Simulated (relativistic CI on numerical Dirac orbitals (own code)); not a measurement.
## Calculated levels, Mt XIV

These numbers are calculated, not measured: Dirac-Coulomb-Breit CI, orbitals from a KLI potential per configuration, QED by a radiative potential, unscaled Slater integrals (own radial code, finite nucleus).

Configurations in the expansion (outside the closed core [Xe] 4f14): 5d¹⁰5f¹⁰6s²6p⁶, 5d¹⁰5f¹²6s²6p⁴, 5d¹⁰5f¹¹6s²6p⁵, 5d¹⁰5f¹²6p⁶, 5d¹⁰5f¹¹6s6p⁶, 5d¹⁰5f¹²6s6p⁵, 5d¹⁰5f¹⁰6s6p⁶6d, 5d¹⁰5f¹¹6s²6p⁴7s, 5d¹⁰5f⁹6s²6p⁶6d, 5d¹⁰5f¹⁰6s²6p⁵7s, 5d¹⁰5f¹¹6s6p⁵7s, 5d⁹5f¹¹6s²6p⁶, 5d¹⁰5f⁹6s²6p⁶7p, 5d¹⁰5f¹¹6p⁶7s, 5d¹⁰5f⁸6s²6p⁶7s². Levels of other configurations are missing.

| No. | Configuration | Term | J | E (cm⁻¹) | % | Next component (%) |
| --- | --- | --- | --- | --- | --- | --- |
| 1 | 5f¹²(3H)6p⁴(3P) | ⁵I | 8 | 0.0 | 68 | 30 ³K |
| 2 | 5f¹²(3H)6p⁴(1D) | ³I | 7 | 4089.9 | 50 | 37 ⁵H |
| 3 | 5f¹²(1G)6p⁴(3P) | ³H | 6 | 4661.9 | 47 | 34 ⁵G |
| 4 | 5f¹²(3F)6p⁴(3P) | ³F | 4 | 8566.8 | 32 | 31 ³G |
| 5 | 5f¹²(3H)6p⁴(1D) | ³H | 6 | 9826.4 | 44 | 33 ⁵G |
| 6 | 5f¹²(3H)6p⁴(3P) | ³G | 5 | 14111.9 | 48 | 18 ³H |
| 7 | 5f¹²(3F)6p⁴(3P) | ³D | 3 | 15371.9 | 29 | 29 ³F |
| 8 | 5f¹²(3H)6p⁴(1D) | ³F | 4 | 17188.0 | 44 | 19 ³G |
| 9 | 5f¹²(3H)6p⁴(1D) | ³G | 5 | 19532.1 | 44 | 17 ⁵G |
| 10 | 5f¹²(1G)6p⁴(3P) | ³F | 2 | 20995.4 | 27 | 22 ³D |
| 11 | 5f¹²(1D)6p⁴(3P) | ³F | 4 | 28507.0 | 38 | 23 ¹G |
| 12 | 5f¹²(1D)6p⁴(3P) | ³D | 2 | 29232.4 | 31 | 23 ³P |
| 13 | 5f¹²(1D)6p⁴(3P) | ³P | 0 | 32630.6 | 55 | 25 ⁵D |
| 14 | 5f¹²(1D)6p⁴(3P) | ³D | 3 | 35223.1 | 34 | 17 ³F |
| 15 | 5f¹²(1D)6p⁴(3P) | ³P | 1 | 35906.4 | 32 | 22 ¹P |
| 16 | 5f¹²(3H)6p⁴(1S) | ³H | 6 | 39364.5 | 72 | 11 ⁵I |
| 17 | 5f¹²(3H)6p⁴(1D) | ³H | 5 | 43131.2 | 27 | 22 ⁵G |
| 18 | 5f¹²(3H)6p⁴(3P) | ⁵I | 7 | 46257.0 | 38 | 32 ³I |
| 19 | 5f¹²(3F)6p⁴(1S) | ³F | 4 | 46302.4 | 44 | 27 ¹G |
| 20 | 5f¹²(3H)6p⁴(3P) | ⁵H | 6 | 47124.9 | 31 | 25 ³I |
| 21 | 5f¹²(3H)6p⁴(3P) | ³G | 3 | 47823.9 | 39 | 28 ³F |
| 22 | 5f¹²(3H)6p⁴(3P) | ⁵G | 4 | 48759.6 | 27 | 25 ³G |
| 23 | 5f¹²(3F)6p⁴(3P) | ¹D | 2 | 53156.1 | 28 | 24 ³F |
| 24 | 5f¹²(3F)6p⁴(1D) | ³H | 5 | 53554.1 | 34 | 28 ⁵G |
| 25 | 5d¹⁰5f¹²6s²6p⁴ | ³F | 3 | 53858.3 | 22 | 19 ⁵D |
| 26 | 5f¹²(3F)6p⁴(1D) | ³G | 4 | 55256.5 | 21 | 18 ⁵F |
| 27 | 5f¹²(1G)6p⁴(3P) | ³F | 2 | 55291.6 | 25 | 20 ³D |
| 28 | 5f¹²(1G)6p⁴(3P) | ³H | 6 | 55379.1 | 38 | 23 ⁵G |
| 29 | 5f¹²(3F)6p⁴(1D) | ³P | 1 | 55559.0 | 37 | 29 ³D |
| 30 | 5f¹²(3F)6p⁴(3P) | ¹F | 3 | 60411.1 | 24 | 22 ³F |
| 31 | 5f¹²(1G)6p⁴(3P) | ³G | 5 | 60465.1 | 30 | 23 ³H |
| 32 | 5f¹²(3F)6p⁴(1D) | ³G | 4 | 61633.8 | 22 | 21 ³H |
| 33 | 5f¹²(3F)6p⁴(3P) | ³F | 2 | 62037.3 | 19 | 18 ⁵D |
| 34 | 5f¹²(3P)6p⁴(3P) | ⁵D | 4 | 69697.9 | 25 | 19 ³G |
| 35 | 5f¹²(3P)6p⁴(3P) | ³P | 2 | 70764.7 | 33 | 32 ³F |
| 36 | 5f¹²(1I)6p⁴(1D) | ¹I | 6 | 73287.8 | 35 | 25 ³H |
| 37 | 5f¹²(3F)6p⁴(3P) | ³D | 1 | 75164.6 | 38 | 16 ¹P |
| 38 | 5f¹²(3P)6p⁴(3P) | ⁵P | 3 | 75437.5 | 38 | 19 ³D |
| 39 | 5f¹²(1D)6p⁴(1S) | ¹D | 2 | 76336.4 | 24 | 24 ³F |
| 40 | 5f¹²(3F)6p⁴(1S) | ³F | 3 | 77741.6 | 36 | 26 ³G |
| 41 | 5f¹²(1I)6p⁴(3P) | ³K | 8 | 78943.2 | 69 | 27 ¹L |
| 42 | 5f¹²(1I)6p⁴(3P) | ³I | 7 | 80134.0 | 35 | 33 ¹K |
| 43 | 5f¹²(1I)6p⁴(3P) | ³H | 4 | 81168.9 | 55 | 23 ¹G |
| 44 | 5f¹²(3H)6p⁴(1S) | ³H | 5 | 81215.4 | 52 | 13 ¹H |
| 45 | 5f¹²(3P)6p⁴(1D) | ³P | 0 | 85767.8 | 48 | 34 ⁵D |

Energies count from the lowest computed level. Percentages are summed over parent terms; the parents shown are those of the largest component, closed shells are left out there.

The mean weight of the leading LS term, summed over parents, in these 45 levels is 38 %, and that of the leading jj configuration (from the same eigenvectors) 90 %, so jj coupling describes them better and the LS labels are nominal.

At this charge transitions that keep the count of f electrons are usually good to a few per cent. Terms inside the open d or f shell come out 10 to 20 % too wide with unscaled integrals. Levels and lines within the n = 5 or 6 shells can be off by up to 10 % or somewhat more, and those that change n by about 2 %, since core polarisation is missing. Levels that differ in their count of f electrons can be misplaced by several ten thousand cm⁻¹, since the correlation energy of f electrons is missing or only estimated; rates across such gaps can be off by orders of magnitude. The computed lowest level isn't the tabulated ground level, which NIST ASD gives as 5f10 5I8; for such ions that label comes from theory and may be the wrong one.

LS names give the leading component of a level, which can be under half, so a name can repeat, a term be missing and a line seem to break the LS rules.

Cost: the calculation behind this took 12 s of wall time on one thread (processor not recorded).
